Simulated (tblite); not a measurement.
Method: GFN2-xTB as coded in tblite; computed harmonic values from a numerical Hessian at the method's own geometry, unscaled. This tight-binding method is rough: wavenumbers can miss measured ones by several per cent, in bad cases by 10 to 20. One conformer each. Thermal functions are those of the rigid rotor and harmonic oscillator, without mixing of conformers.

**Question.** Order these by their heat capacity Cp at 500 K, highest first (J/(mol K)).
A. `C=CN(N)C(C)(C)C`
B. `Cc1pc[p-]c1C`
C. `CC/C=N\NC(C)C`
D. `CC(C)C(C)(C)F`

**Answer.** A (257.1), C (250.0), D (226.6), B (182.7).

```
         SMILES  atoms  mass (u)  symmetry number  modes under 300 cm⁻¹  ZPE (kJ/mol)  S translation (J/(mol K))  S rotation  S vibration      S     Cp
C=CN(N)C(C)(C)C     22    114.12                1                     8         510.1                      178.7       125.0        212.4  516.1  257.1
  CC/C=N\NC(C)C     22    114.12                1                     9         512.1                      178.7       127.0        218.4  524.1  250.0
  CC(C)C(C)(C)F     20    104.10                1                     7         467.2                      177.5       122.0        176.9  476.5  226.6
   Cc1pc[p-]c1C     14    129.00                2                     5         271.9                      180.2       119.7        138.6  438.6  182.7
```

Entropies and Cp are for 500 K and 1 bar.

Timing: of two of the runs behind this (GFN2-xTB harmonic vibrations; inputs of 20 to 22 atoms), the shorter took 0.79 s of wall time and the longer 0.89 s, on one thread of Arm Neoverse N1 or Arm Neoverse V1. The hosts were shared with other jobs.
